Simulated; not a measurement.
Input (B3LYP-D3(BJ)/def2-TZVP):

Input:
```yaml
crystal:
  periodic: [false, false, false]
  atoms:
    - {symbol: B, position_ang: [0.01782764, 0.00736299, 0.01260884]}
    - {symbol: H, position_ang: [-1.15745194, 0.00917922, 0.02703720]}
    - {symbol: H, position_ang: [1.19304642, 0.00561594, -0.00177004]}
basis:
  gaussian:
    orbitals: def2-TZVP
hamiltonian:
  xc: b3lyp
  dispersion: d3bj
total_charge: 1
relax: {f_tol: 0.002, max_steps: 150}
```

Output:

```
WARN dft: RAYON_NUM_THREADS=1 ignored (pool sized by the plan → 1); use --threads N
Functional definition: B3LYP
integrals: 0.00 GiB planned
257 factors; their error is unknown
mean field: 0.06 GiB planned
mean field evaluation 1: about -697.2750 eV, gradient 1.2e1 eV
mean field evaluation 2: about -697.6737 eV, gradient 2.9e0 eV
mean field evaluation 4: about -697.6987 eV, gradient 2.3e-2 eV
mean field evaluation 8: about -697.6881 eV, gradient 1.0e-3 eV
mean field -697.68808900 eV, -25.6395643607 hartree, gradient 1.4e-5 eV, S^2 0.000000; 0 other end points of the search recorded, 0 dependent functions left out
the calculation of the forces begins
reference -697.68824160 eV, -25.6395699687 hartree; 3, 3 occupied and 40, 40 virtual orbitals, 257 factors
relax step   1: F+E_penalty+E_count = -697.71476568 eV  Δ(F+E_penalty+E_count) = +0.000e0 eV  max|allowed force component| = 2.608e-2 eV/Å  Δτ_max = 0.0000 Å  (24 SCF iters, accepted)
these checks for a lower state are left out or cut short: starts, cluster_reference, orbital_swaps, neighbouring_geometries, increment
integrals: 0.00 GiB planned
257 factors; their error is unknown
mean field: 0.06 GiB planned
mean field evaluation 16: about -697.6881 eV, gradient 4.3e-5 eV
mean field -697.68811120 eV, -25.6395651766 hartree, gradient 1.0e-5 eV, S^2 0.000000; 0 other end points of the search recorded, 0 dependent functions left out
the calculation of the forces begins
reference -697.68826374 eV, -25.6395707824 hartree; 3, 3 occupied and 40, 40 virtual orbitals, 257 factors
relax step   2: F+E_penalty+E_count = -697.71478825 eV  Δ(F+E_penalty+E_count) = -2.257e-5 eV  max|allowed force component| = 6.791e-3 eV/Å  Δτ_max = 0.0007 Å  (27 SCF iters, accepted)
these checks for a lower state are left out or cut short: starts, cluster_reference, orbital_swaps, neighbouring_geometries, increment
integrals: 0.00 GiB planned
257 factors; their error is unknown
mean field: 0.06 GiB planned
mean field -697.68811272 eV, -25.6395652323 hartree, gradient 1.8e-5 eV, S^2 0.000000; 0 other end points of the search recorded, 0 dependent functions left out
the calculation of the forces begins
reference -697.68826524 eV, -25.6395708373 hartree; 3, 3 occupied and 40, 40 virtual orbitals, 257 factors
relax step   3: F+E_penalty+E_count = -697.71478991 eV  Δ(F+E_penalty+E_count) = -1.650e-6 eV  max|allowed force component| = 9.046e-6 eV/Å  Δτ_max = 0.0003 Å  (17 SCF iters, accepted)
integrals: 0.00 GiB planned
257 factors; their error is unknown
mean field: 0.06 GiB planned
mean field evaluation 32: about -697.6881 eV, gradient 1.6e-1 eV
mean field -697.68811272 eV, -25.6395652323 hartree, gradient 2.9e-5 eV, S^2 0.000000; 1 other end points of the search recorded, 0 dependent functions left out
the calculation of the forces begins
reference -697.68826523 eV, -25.6395708373 hartree; 3, 3 occupied and 40, 40 virtual orbitals, 257 factors
Total energy: -697.71494242 eV, -25.6405512059 hartree
Atom 0 at     0.017807     0.007385     0.012625 Å, force    -0.000001     0.000005     0.000004 eV/Å
Atom 1 at    -1.156484     0.009167     0.027017 Å, force    -0.000007    -0.000003    -0.000002 eV/Å
Atom 2 at     1.192099     0.005606    -0.001766 Å, force     0.000009    -0.000003    -0.000002 eV/Å
Dipole moment:    -0.000000    -0.000000    -0.000000 e Å
```
